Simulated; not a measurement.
Values are calculated unless marked as measured or tabulated.
The beryllium ion Be3+, configuration 1s1. Level of theory: scalar-relativistic Kohn-Sham, TASK exchange with Perdew-Wang LDA correlation, spin-unpolarised, spherical densities, finite nucleus; meta-GGA in the generalised Kohn-Sham scheme; Fermi nuclear charge, rms radius 2.519 fm; without spin polarisation the odd electron is poorly described (a radial shooting solver on a logarithmic mesh with Libxc functionals).

Radial electron density D(r) = 4 pi r^2 rho(r):

```
   r/bohr * D(r) (the largest magnitude, 2.12, reaches the edge; | marks zero)
  0.01465 |*
  0.01575 |*
  0.01706 | *
  0.01833 | *
  0.01986 | *
  0.02134 | *
  0.02312 |  *
  0.02484 |  *
  0.02691 |   *
  0.02892 |   *
  0.03133 |    *
  0.03367 |     *
  0.03648 |     *
   0.0392 |      *
  0.04246 |       *
  0.04563 |        *
  0.04943 |          *
  0.05312 |           *
  0.05755 |             *
  0.06185 |              *
    0.067 |                *
    0.072 |                  *
  0.07799 |                    *
  0.08382 |                      *
   0.0908 |                         *
  0.09758 |                           *
   0.1057 |                              *
   0.1136 |                                 *
   0.1231 |                                    *
   0.1322 |                                      *
   0.1433 |                                         *
    0.154 |                                            *
   0.1668 |                                              *
   0.1792 |                                                 *
   0.1942 |                                                   *
   0.2086 |                                                    *
    0.226 |                                                     *
   0.2429 |                                                      *
   0.2631 |                                                      *
   0.2828 |                                                     *
   0.3063 |                                                    *
   0.3292 |                                                  *
   0.3566 |                                               *
   0.3832 |                                            *
   0.4151 |                                        *
   0.4461 |                                    *
   0.4833 |                                *
   0.5194 |                            *
   0.5626 |                       *
   0.6046 |                   *
    0.655 |               *
   0.7039 |           *
   0.7625 |        *
   0.8195 |      *
   0.8877 |    *
    0.954 |  *
    1.033 | *
    1.111 |*
    1.203 |*
    1.293 *
    1.401 *
    1.505 *
```

D(r) has 1 maximum, at r = 0.253 bohr.

Cost: the run behind this needed 0.02 s of wall time on one thread of Arm Neoverse V2. The host was shared with other jobs.
